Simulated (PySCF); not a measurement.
C₄H₁₂OSi, SMILES CCOC[SiH2]C. Atoms are numbered in the order given.

```xyz
18

C     -3.2636     0.2689    -0.0280
C     -1.8280     0.6897    -0.2735
O     -1.0847    -0.4459    -0.6549
C      0.2938    -0.1996    -0.8775
Si     1.3474    -0.2852     0.7157
C      3.1523     0.0955     0.3140
H     -3.6894    -0.1884    -0.9344
H     -3.8804     1.1374     0.2506
H     -3.3143    -0.4721     0.7845
H     -1.7796     1.4604    -1.0727
H     -1.4013     1.1542     0.6387
H      0.4499     0.7662    -1.4032
H      0.6549    -0.9826    -1.5677
H      0.8361     0.6879     1.7274
H      1.2206    -1.6549     1.2950
H      3.7820     0.0231     1.2150
H      3.2603     1.1141    -0.0927
H      3.5485    -0.6126    -0.4318
```
Charge 0, spin multiplicity 1.

Geometry optimised at B3LYP-D3(BJ)/def2-SVP. Other conformers were not sampled.

These are PySCF with PBE/def2-TZVP values and carry that method's errors.

Atomic charges (e):

```csv
atom,Löwdin,meta-Löwdin,IAO
C1,-0.32,-0.35,-0.43
C2,-0.38,0.01,-0.05
O3,0.18,-0.37,-0.38
C4,-0.46,-0.23,-0.33
Si5,0.25,0.57,0.72
C6,-0.47,-0.59,-0.72
H7,0.12,0.12,0.15
H8,0.13,0.12,0.15
H9,0.12,0.12,0.15
H10,0.12,0.08,0.11
H11,0.12,0.09,0.12
H12,0.12,0.10,0.12
H13,0.13,0.13,0.16
H14,-0.03,-0.10,-0.12
H15,-0.03,-0.09,-0.12
H16,0.13,0.14,0.16
H17,0.13,0.13,0.16
H18,0.13,0.13,0.16
```

Computed Mayer and Wiberg (Löwdin basis) orders of the bonds:
```
bond     Mayer  Wiberg
-------  -----  ------
C1–C2     1.03    1.33
C2–O3     1.01    1.48
O3–C4     0.99    1.49
C4–Si5    1.00    1.13
Si5–C6    1.00    1.24
C1–H7     0.96    0.90
C1–H8     0.96    0.90
C1–H9     0.97    0.90
C2–H10    0.94    0.87
C2–H11    0.94    0.86
C4–H12    0.92    0.87
C4–H13    0.93    0.87
Si5–H14   0.94    0.91
Si5–H15   0.95    0.92
C6–H16    0.95    0.90
C6–H17    0.95    0.90
C6–H18    0.95    0.90
```
